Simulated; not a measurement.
Reactions of CH5BTe, SMILES `CB[TeH]`.

Computed with an electronic-structure code on PBE0-D4/def2-TZVP structures; ΔE is electronic, products minus reactants. CCSD(T)/CBS is the MP2 limit (def2-TZVPP, def2-QZVPP) plus CCSD(T) − MP2 in def2-TZVPP, frozen cores. This one scheme is used for every species. Elements past krypton have def2 core potentials. For Ga, Sn, Te outer-core shells are correlated without core-valence functions, which leaves a few kJ/mol of doubt a bond. Scalar relativity is left out up to krypton. Each species was taken in one conformer, which may not be the lowest.

**Question.** Order these by ΔE at CCSD(T)/CBS, lowest first. (Best estimate.)
A. `CB[TeH]` + `SBS` → `CSBS` + `B[TeH]`
B. `CB[TeH]` + `CCSC=O` → `O=CB[TeH]` + `CCSC`
C. `CB[TeH]` + `F[CH]([SiH3])[GaH2]` → `C[B]([GaH2])[TeH]` + `FC[SiH3]`
D. `CB[TeH]` + `C[B](N)[GaH2]` → `C[BH][GaH2]` + `CB(N)[TeH]`
E. `CB[TeH]` + `O=CO` → `CBOC=O` + H₂Te
F. `CB[TeH]` + `NCOC=O` → `CB(N)[TeH]` + `COC=O`
G. `CB[TeH]` + `CO[SiH2]Cl` → `ClB[TeH]` + `CO[SiH2]C`
H. `CB[TeH]` + `O[CH2][SnH]([F])[Cl]` → `OB[TeH]` + `C[CH2][SnH]([F])[Cl]`

**Answer.** H (-178.5 kJ/mol), F (-158.7 kJ/mol), E (-31.4 kJ/mol), C (-6.5 kJ/mol), D (+23.4 kJ/mol), G (+34.0 kJ/mol), A (+55.7 kJ/mol), B (+80.5 kJ/mol).

Largest T1 diagnostic: 0.017, for `O=CB[TeH]`.

Wall times of runs on species here: CCSD(T)/def2-QZVPP single point (4 runs), 3 s to 8 min each. They ran on 2 threads of various AMD EPYC and Arm Neoverse processors (where recorded), plus one NVIDIA H100 GPU for one of the runs. Some shared hosts and GPUs; development build.
